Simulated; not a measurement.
`C[Si](N)(N)N` and `N[Si](N)(N)O` differ in one atom or group.

PBE0-D4/def2-TZVP geometries, multiplicity 1. Each molecule was computed in one conformer, which needn't be the lowest.

```tsv
property	`C[Si](N)(N)N`
HOMO–LUMO gap (PBE0/def2-TZVPP) / eV	7.56
LUMO energy (ωB97M-V/def2-TZVPP) / eV	2.20
LUMO energy (PBE/def2-TZVPP) / eV	0.06
size of the dipole moment (PBE/def2-TZVPP) / D	0.76
HOMO–LUMO gap (ωB97M-V/def2-TZVPP) / eV	11.30
ideal-gas entropy at 298 K and 1 bar (rigid rotor, harmonic PBE0-D4/def2-TZVP) / J/(mol·K)	361
```

Task: What does the change do to each property? (Estimate.)

Result: Computed: 
```csv
property,`N[Si](N)(N)O`,shift
HOMO–LUMO gap (PBE0/def2-TZVPP) / eV,7.59,0.03
LUMO energy (ωB97M-V/def2-TZVPP) / eV,2.15,-0.05
LUMO energy (PBE/def2-TZVPP) / eV,-0.05,-0.11
size of the dipole moment (PBE/def2-TZVPP) / D,1.38,0.62
HOMO–LUMO gap (ωB97M-V/def2-TZVPP) / eV,11.36,0.06
"ideal-gas entropy at 298 K and 1 bar (rigid rotor, harmonic PBE0-D4/def2-TZVP) / J/(mol·K)",347,-14
```

The zero-point energy changes by -57.3 kJ/mol with -6 modes. Dipoles are sizes alone; their direction can turn.

Positive LUMOs are unbound, so they and the gaps depend on the basis.

Wall times of runs on species here (12 to 14 atoms): PBE0-D4/def2-TZVPP single point (2 runs), 2.9 s each; PBE0-D4/def2-TZVP vibrational analysis (2 runs), 2.8 to 2.9 min each. They ran on 4 threads of Arm Neoverse V1 or Intel Xeon at 2.8 GHz. The hosts were shared with other jobs. The program was a development build.
